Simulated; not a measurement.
Values are calculated unless marked as measured or tabulated.
Db4+, configuration [Hg] 5f14 6p5.75 6d1.25 (fractional occupations, a model configuration). Level of theory: scalar-relativistic Kohn-Sham, PBE, spin-polarised, spherical densities, point nucleus; open shells are filled with parallel spins first (spin-orbit coupling, left out, can overturn this in heavy ions) (a radial shooting solver on a logarithmic mesh with Libxc functionals).

Local quantities along the radius. ELF = 1/(1 + alpha^2) is the electron localisation function; alpha = (tau - tau_W)/tau_unif compares the Pauli kinetic energy density with that of the uniform gas (summed over spins); 4 pi r^2 rho is in e/bohr; s = |grad rho|/(2 (3 pi^2)^(1/3) rho^(4/3)) is the reduced gradient; r v_xc is r times the local exchange-correlation potential of spin up (hartree bohr). tau is taken from the large components.

| r (bohr) | ELF | alpha | 4 pi r^2 rho | s | r v_xc |
|---|---|---|---|---|---|
| 0.0006462 | 1.000 | 0.01375 | 29.25 | 1.212 | -0.1690 |
| 0.0008829 | 1.000 | 0.01675 | 41.44 | 1.032 | -0.1899 |
| 0.001197 | 1.000 | 0.02099 | 57.12 | 0.9012 | -0.2168 |
| 0.001635 | 0.999 | 0.02769 | 77.40 | 0.8061 | -0.2518 |
| 0.002215 | 0.999 | 0.03843 | 100.6 | 0.7462 | -0.2929 |
| 0.003027 | 0.997 | 0.05813 | 125.7 | 0.7151 | -0.3407 |
| 0.004102 | 0.991 | 0.09578 | 146.9 | 0.7130 | -0.3897 |
| 0.005604 | 0.969 | 0.1802 | 159.2 | 0.7371 | -0.4373 |
| 0.007595 | 0.877 | 0.3746 | 157.4 | 0.7721 | -0.4748 |
| 0.01038 | 0.597 | 0.8218 | 144.4 | 0.7610 | -0.5015 |
| 0.01406 | 0.349 | 1.364 | 136.4 | 0.5920 | -0.5233 |
| 0.01921 | 0.413 | 1.192 | 154.1 | 0.3401 | -0.6032 |
| 0.02603 | 0.668 | 0.7057 | 194.2 | 0.2910 | -0.7535 |
| 0.03557 | 0.745 | 0.5854 | 215.2 | 0.3974 | -0.8681 |
| 0.0482 | 0.519 | 0.9627 | 188.1 | 0.4775 | -0.8908 |
| 0.06585 | 0.360 | 1.332 | 172.3 | 0.2798 | -0.9274 |
| 0.08925 | 0.635 | 0.7585 | 207.0 | 0.2182 | -1.161 |
| 0.1219 | 0.625 | 0.7753 | 190.2 | 0.3996 | -1.242 |
| 0.1652 | 0.328 | 1.430 | 140.6 | 0.2982 | -1.172 |
| 0.2258 | 0.640 | 0.7503 | 160.8 | 0.1937 | -1.464 |
| 0.306 | 0.629 | 0.7686 | 123.1 | 0.4581 | -1.473 |
| 0.4146 | 0.289 | 1.567 | 64.09 | 0.3930 | -1.228 |
| 0.5665 | 0.622 | 0.7800 | 61.57 | 0.2521 | -1.468 |
| 0.7677 | 0.553 | 0.8986 | 44.58 | 0.4368 | -1.447 |
| 1.049 | 0.469 | 1.063 | 24.17 | 0.5163 | -1.323 |
| 1.421 | 0.518 | 0.9638 | 11.72 | 0.7276 | -1.208 |
| 1.942 | 0.328 | 1.433 | 3.559 | 1.329 | -0.9279 |
| 2.632 | 0.076 | 3.484 | 0.6534 | 2.620 | -0.6163 |
| 3.595 | 0.009 | 10.65 | 0.06914 | 6.125 | -0.4641 |
| 4.873 | 0.000 | 57.58 | 0.003341 | 20.84 | -0.2370 |

On this mesh the ELF has minima near r = 0.016, 0.066, 0.17, 0.41 bohr, which separate the shells, and maxima near 0.036 (0.74), 0.10 (0.70), 0.26 (0.71), 0.66 (0.63), 1.4 (0.52).

Self-consistent cycle (total energy in hartree, residual of the potential): 1: -39466.97043, 4e+01; 2: -39509.92872, 2e+01; 3: -39517.03767, 2e+00; 4: -39515.76852, 2e+00; 5: -39516.27887, 4e-01; 6: -39516.31786, 7e-02; 7: -39516.32026, 1e-02; 8: -39516.32034, 4e-03; 9: -39516.32035, 3e-04; 10: -39516.32035, 1e-04; 11: -39516.32035, 2e-05; 12: -39516.32035, 8e-07; 13: -39516.32035, 4e-08; 14: -39516.32035, 2e-08.

The calculation behind this needed 0.41 s (wall time) on one thread of Arm Neoverse V2. The host was shared with other jobs.
